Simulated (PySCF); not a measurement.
Isomers of C3H4ClN3.

All values: PBE0/pcSseg-1 (PySCF) at GFN2-xTB geometries, gas phase, one conformer each.

**Question.** Rank by HOMO–LUMO gap, highest first.
A. `Cn1cnnc1Cl`
B. `CN1C=C(Cl)N=N1`
C. `Cn1nncc1Cl`

**Answer.** A (7.57 eV), C (7.30 eV), B (7.01 eV).

**Question.** Rank by the highest Hirshfeld charge on any atom, lowest value first.
A. `Cn1ncc(Cl)n1`
B. `Clc1c([nH]nn1)C`
C. `Cn1cnnc1Cl`
D. `Cn1cc(Cl)nn1`

**Answer.** D (+0.071 e), C (+0.085 e), A (+0.104 e), B (+0.169 e).

All values together:

```tsv
SMILES	μ (D)	HOMO (eV)	LUMO (eV)	lowest IAO charge (e)	highest IAO charge (e)	lowest Hirshfeld charge (e)	highest Hirshfeld charge (e)
Cn1cc(Cl)nn1	5.25	-7.39	-0.38	-0.318 (C)	+0.187 (H)	-0.148 (N)	+0.071 (H)
Cn1cnnc1Cl	6.07	-7.51	0.06	-0.317 (C)	+0.176 (H)	-0.168 (N)	+0.085 (C)
Cn1ncc(Cl)n1	1.92	-7.46	-0.35	-0.313 (C)	+0.182 (H)	-0.144 (N)	+0.104 (N)
Cn1nncc1Cl	3.64	-7.55	-0.25	-0.320 (C)	+0.187 (H)	-0.139 (N)	+0.068 (H)
Cc1[nH]nnc1Cl	5.38	-7.21	-0.19	-0.438 (C)	+0.308 (H)	-0.145 (N)	+0.169 (H)
```

Timing: 5 timed runs behind this (PBE0/pcSseg-1 NMR shielding; inputs of 11 atoms) took 7.1 to 48 s of wall time each (median 24 s), on one thread of AMD EPYC 9R45 or Intel Xeon Platinum 8488C (where recorded). Some hosts were shared with other jobs, which can slow a run.
